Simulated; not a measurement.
Problem. At V, 81 electrons, occupied as [Hg] 6p1 (the NIST ground configuration). Method: Dirac Kohn-Sham, PBEsol, spin-unpolarised, spherical densities, finite nucleus; open shells fill j = l - 1/2 first; Fermi nuclear charge, rms radius 5.5391 fm; computed with a radial shooting solver on a logarithmic mesh with Libxc functionals.

Spin-orbit splittings of the eigenvalues, e(l+1/2) - e(l-1/2), with zeta = 2 splitting/(2l+1) and mean radii in bohr:

shell  occ.  splitting (eV)  zeta (eV)  <r> j=l-1/2  <r> j=l+1/2
2p        6            2598       1732      0.05197      0.06126
3p        6           585.7      390.5       0.1560       0.1729
3d       10           123.2      49.29       0.1498       0.1549
4p        6           146.4      97.58       0.3633       0.3984
4d       10               ?          ?       0.4001       0.4111
4f       14           6.498      1.857       0.4148       0.4207
5p        6           29.97      19.98       0.8338       0.9190
5d       10           3.998      1.599        1.091        1.125
6p        1           4.694      3.129        2.034        2.226

Estimate the 4d splitting.

Solution. 27.30 eV (zeta = 10.92 eV).

The calculation behind this needed 0.16 s of wall time on one thread (processor not recorded).
